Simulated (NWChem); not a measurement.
AlNH$_{3}$Cl$_{2}$F; SMILES of its parts N.[F][Al]([Cl])[Cl]

```xyz
8

Al     0.1892     0.2308     0.0163
F      1.3312     1.4291     0.2608
Cl    -0.6653     0.1366    -1.9185
Cl    -1.0613    -0.2173     1.6649
N      1.4215    -1.3570    -0.0043
H      1.1907    -2.0142     0.7435
H      1.3720    -1.8523    -0.8969
H      2.3840    -1.0405     0.1333
```
Atoms are numbered in this order, from 1.

Level: PBE0/def2-SVP (NWChem), optimised geometry, unscaled harmonic frequencies. 

Problem. List the harmonic frequencies with IR intensities, and the thermochemistry.

Solution. 
```
frequency (cm⁻¹)  IR intensity (km/mol)
----------------  ---------------------
113                                 0.1
127                                 8.6
131                                 7.8
160                                 0.0
202                                11.4
233                                60.7
419                                 8.4
503                                56.5
550                                56.8
649                                27.1
692                               199.8
865                               147.1
1225                              247.2
1614                               26.1
1616                               27.2
3483                               30.7
3611                               80.4
3614                               74.9
```

The zero-point energy is 28.3 kcal/mol, the thermal correction to the enthalpy at 298.15 K (with zero-point energy) is 33.7 kcal/mol and the heat capacity Cv comes out as 23.7 cal/(mol K). The entropy at 298.15 K and 1 atm (symmetry number 1) is 87.6 cal/(mol K). The dipole moment is 6.48 D.

Rigid rotor and harmonic oscillator.
